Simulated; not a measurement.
`F[C]1=C[BH][AlH]1` → Al• + B• + 2 C• + F• + 3 H•  (atomization)

Calculated with an electronic-structure code (gas phase, PBE0-D4/def2-TZVP geometries, no zero-point term in ΔE). CCSD(T)/CBS adds triple-zeta CCSD(T) − MP2 to the extrapolated MP2 energy (def2 sets, frozen cores). This one scheme is used for every species, atoms too. Functionals use def2-TZVPP. Open shells (•) are unrestricted, without spin–orbit coupling. Spin–orbit coupling would lower the free atoms: a little for Al, B, C, F.

```csv
level,ΔE (kJ/mol)
PBE0-D4,3038.0
CCSD(T)/def2-SVP,2851.3
```

(1) What does CCSD(T)/CBS give? (Best estimate.)

(2) What do rigid-rotor, harmonic-oscillator terms from PBE0-D4/def2-TZVP frequencies (298.15 K, 1 bar) make of the CCSD(T)/CBS value? (Best estimate.)

Largest T1 diagnostic among the species: 0.018.

Results:

(1) Computed: +2986.1 kJ/mol. The listed levels differ from it by 51.9, -134.8 kJ/mol.

(2) Computed: ΔZPE = -112.4 kJ/mol, ΔH = +2906.0 kJ/mol, ΔS = 824 J/(mol·K), ΔG = +2660.4 kJ/mol. Open shells count their whole term as degenerate.

The D4 term adds +25.5 kJ/mol with B3LYP and +13.1 kJ/mol with PBE0; it sums over pairs of atoms, weighted by their polarisabilities, and B3LYP, whose exchange is more repulsive, gets the larger term. In def2-TZVPP, CCSD(T) changes the Hartree–Fock value by +716.4 kJ/mol (the triples alone add +60.7 kJ/mol) and MP2 changes it by +808.9 kJ/mol; breaking electron pairs costs correlation energy, which Hartree–Fock lacks.

B3LYP here is the variant with VWN-RPA as its local correlation; programs differ in this.

For atomizations the MP2-based limit and the directly extrapolated one differ by several kJ/mol either way, and by 10 to 25 for some Ge, Se and Sn compounds, so smaller differences from it don't rank the levels.

Wall-clock times of runs on species here (8 atoms): CCSD(T)/def2-SVP single point, 3.3 s; PBE0-D4/def2-TZVPP single point, 3.4 s; PBE0-D4/def2-TZVP relaxation, 34 s; CCSD(T)/def2-TZVPP single point, 77 s; PBE0-D4/def2-TZVP vibrational analysis, 2.4 min. They ran on 2 threads of Arm Neoverse V1. The hosts were shared, so the times are rough. The program was a development build.
